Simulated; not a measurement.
Results of a calculation; reference values are marked as such.
Isoelectronic series with 5 electrons, all held in the configuration [He] 2s2 2p1, which need not be the ground one along the series. Level of theory: Dirac Kohn-Sham, PBEsol, spin-unpolarised, spherical densities, finite nucleus; open shells fill j = l - 1/2 first; Fermi nuclear charge, rms radius of each element as measured or else 0.836 A^(1/3) + 0.57 fm (a radial shooting solver on a logarithmic mesh with Libxc functionals). Total energies (hartree) and orbital eigenvalues (eV) (* marks an orbital that is empty in some or all of the ions):

ion    E (hartree)     2p3/2*      2p1/2      2s1/2      1s1/2
B        -24.46981    -3.5533    -3.5565    -9.3600  -179.5435
Ne5+    -115.75423  -140.0799  -140.2783  -160.3895  -992.1569
P10+    -276.36554  -447.9420  -449.3173  -483.6190  -2491.264
Ca15+   -506.98141  -926.3019  -931.3316  -979.9949  -4681.636
Mn20+   -808.62684  -1575.425  -1588.827  -1652.170  -7572.266
Zn25+  -1182.67144  -2395.838  -2425.375  -2503.838  -11175.42
Br30+  -1630.85733  -3388.257  -3445.623  -3539.775  -15506.78
Zr35+  -2155.34134  -4553.584  -4655.401  -4765.945  -20585.84
Rh40+  -2758.73916  -5892.896  -6061.857  -6189.638  -26436.24
Sn45+  -3444.20505  -7407.454  -7673.659  -7819.685  -33086.50
Cs50+   -4215.5055  -9098.703  -9501.236  -9666.692  -40570.67
Nd55+   -5077.1427  -10968.28  -11557.11  -11743.38  -48929.37
Tb60+   -6034.4683  -13018.02  -13856.32  -14064.96  -58210.80
Yb65+   -7093.8473  -15249.95  -16416.98  -16649.66  -68472.02
Re70+   -8263.1341  -17666.30  -19261.08  -19519.83  -79783.76
Hg75+   -9551.5677  -20269.54  -22415.47  -22702.16  -92228.21
At80+  -10970.5916  -23062.33  -25913.32  -26229.73  -105907.2
Th85+  -12533.6154  -26047.58  -29796.11  -30142.09  -120937.7

Time and hardware: 18 timed runs behind this took 0.03 to 0.04 s of wall time each (median 0.03 s), on one thread (processor not recorded).
